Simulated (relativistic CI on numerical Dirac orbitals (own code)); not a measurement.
**Inner-shell lines of La²¹⁺**

Computed by Dirac-Coulomb-Breit CI, orbitals from a KLI potential per configuration, model QED, valence Slater integrals scaled by 0.85 (own radial code, finite nucleus).

Configurations in the expansion (outside the closed core [Ne] 3s2 3d10 4s2 4p6): 3p⁶, 3p⁵4d, 3p⁵5s, 3p⁵5d. Levels of other configurations are missing.

The table holds the strongest lines. The upper levels have an inner-shell vacancy. Auger decay, open to those above the ionisation limit, is not computed, and radiative decays to configurations outside the model are missing too. Absolute energies can be off by a few tenths of a per cent, so close lines can change order. LS names give the leading component, which can be well under half, for lower levels too. Brackets number the levels in order of energy.

```csv
E (eV),Upper,Lower,A (s⁻¹),gA (s⁻¹)
1093.83,3p⁵4d ³P°1 [3],3p⁶ ¹S0 [1],3.09e+10,9.26e+10
1099.68,3p⁵4d ¹P°1 [8],3p⁶ ¹S0 [1],1.57e+13,4.71e+13
1178.65,3p⁵4d ³D°1 [11],3p⁶ ¹S0 [1],7.19e+12,2.16e+13
1283.49,3p⁵5s ¹P°1 [15],3p⁶ ¹S0 [1],1.15e+12,3.44e+12
1359.63,3p⁵5d ³P°1 [17],3p⁶ ¹S0 [1],5.22e+08,1.57e+09
1361.86,3p⁵5d ¹P°1 [22],3p⁶ ¹S0 [1],7.71e+12,2.31e+13
1366.36,3p⁵5s ³P°1 [25],3p⁶ ¹S0 [1],1.73e+11,5.19e+11
1443.39,3p⁵5d ³D°1 [27],3p⁶ ¹S0 [1],3.49e+12,1.05e+13
```

Timing: the run behind this took 0.34 s on one thread (processor not recorded).
